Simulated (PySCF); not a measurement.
Isomers of C8H8SSi, from PBE0-D3(BJ)/def2-SVP geometry optimisation, gas phase in PySCF 2.14.0. One conformer each, no zero-point energy, no frequencies.

Task: Which is lower in electronic energy at this level?
A. `[CH:1]1=[CH:2][SiH2:3][C:4]([c:5]2[cH:6][cH:7][cH:8][s:9]2)=[CH:10]1` with Si3–C4–C5–C6 1°: A = 2570, B = 619.1, C = 501.9 MHz, dipole 0.27 D
B. `[SH:1][c:2]1[cH:3][cH:4][cH:5][c:6]2[c:7]1[CH:8]=[CH:9][SiH2:10]2` with H–S1–C2–C3 -1°: A = 1605, B = 853.3, C = 560.8 MHz, dipole 1.20 D

Result: B. That is `SC1=C2C=C[SiH2]C2=CC=C1`, 19.5 kcal/mol below the other.

| SMILES | mapped SMILES | E (Eh) | relative (kcal/mol) | relative (kJ/mol) | dipole (D) |
| --- | --- | --- | --- | --- | --- |
| Sc1cccc2c1C=C[SiH2]2 | [SH:1][c:2]1[cH:3][cH:4][cH:5][c:6]2[c:7]1[CH:8]=[CH:9][SiH2:10]2 | -996.29545 | 0.0 | 0.0 | 1.20 |
| C1=C[SiH2]C(c2cccs2)=C1 | [CH:1]1=[CH:2][SiH2:3][C:4]([c:5]2[cH:6][cH:7][cH:8][s:9]2)=[CH:10]1 | -996.26434 | 19.5 | 81.7 | 0.27 |

As drawn, the lower has an S–H bond, which the higher lacks.

Time and hardware: of two timed runs behind this (PBE0-D3(BJ)/def2-SVP geometry optimisation; inputs of 18 atoms), the shorter took 1.7 min of wall time and the longer 6.2 min, on one thread of Intel Xeon 6975P-C or Intel Xeon at 2.5 GHz. The hosts were shared, so the times are rough.
